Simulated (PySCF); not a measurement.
**A survey of 77Se NMR shifts**

PySCF calculation with geometry from PBE0-D3(BJ)/def2-SVP and GIAO PBE0/pcSseg-1 shieldings; averaged over atoms made equivalent by symmetry, fast rotation or ring inversion, non-relativistic, single conformer, gas phase.

Shieldings were converted by a linear fit to measured shifts: 77Se (scatter 51.4 ppm rms vs Me2Se, solution or neat liquid). A few per cent of atoms miss by over 2 rms, more outside the fitted compound classes.

Problem. Give the 77Se shifts of `C1=C[Se]CCC1`.

Solution. 
| compound | environment | δ (ppm) |
| --- | --- | --- |
| C1=C[Se]CCC1 | selenium bonded to 2 C, in a 6-membered ring | 173 |

Problem. Order these by 77Se shift, lowest first.
A. C=C[Se]C
B. C1C[Se]C1
C. CC(C)=[Se]
D. C[Se](C)(=O)=O
E. CCC=[Se]
F. C=CC[SeH]

Solution. F (57 ppm, selenium bonded to C, H), A (187 ppm, selenium bonded to 2 C), B (305 ppm, selenium bonded to 2 C, in a 4-membered ring), D (868 ppm, selenium bonded to 2 C, 2 O), C (2216 ppm, selenium bonded to C), E (2393 ppm, selenium bonded to C).

Relativistic effects, spin–orbit coupling among them, are left out; they matter for the fourth-row atoms present and their neighbours.

Timing: 7 timed runs behind this (PBE0/pcSseg-1 NMR shielding; inputs of 10 to 14 atoms) took 7.3 to 24 s of wall time each (median 14 s), on one thread of Arm Neoverse V2 (where recorded). Some hosts were shared with other jobs, which can slow a run.
